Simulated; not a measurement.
Compare A (`C[SiH2][AlH][CH2]O`) with its isomer B (`C[O][Al]([CH3])[SiH3]`).

Gas-phase electronic energies from the program, PBE0-D4/def2-TZVP geometries. CBS: MP2 limit from def2 TZ/QZ plus the TZ coupled-cluster correction, frozen cores. DFT in def2-TZVPP. B3LYP here is the variant with VWN-RPA as its local correlation; programs differ in this. One conformer a species, not always the lowest.

Which is lower in electronic energy at CCSD(T)/CBS, and by how much? (Best estimate.)

Computed: B, by 170.2 kJ/mol.

Give E(B) − E(A) in kJ/mol with r2SCAN-D4, ωB97M-V, CCSD/def2-TZVPP, PBE-D4, B3LYP-D4, MP2/def2-TZVPP, B2PLYP. (Best estimate.)

Computed: r2SCAN-D4 -174.8, ωB97M-V -168.2, CCSD/def2-TZVPP -173.1, PBE-D4 -162.4, B3LYP-D4 -173.4, MP2/def2-TZVPP -175.5, B2PLYP -177.0. None reverses the order clearly.

Largest T1 diagnostic: 0.013.

In def2-TZVPP, CCSD(T) changes the Hartree–Fock value by +6.5 kJ/mol (the triples alone add +0.6 kJ/mol) and MP2 changes it by +3.5 kJ/mol.

Wall times of runs on species here (14 atoms): PBE-D4/def2-TZVPP single point (2 runs), 3.3 to 3.4 s each; CCSD(T)/def2-TZVPP single point (2 runs), 7.6 to 15 min each. They ran on 4 threads of Arm Neoverse V1 or Intel Xeon Platinum 8259CL. The hosts were shared with other jobs. The program was a development build.
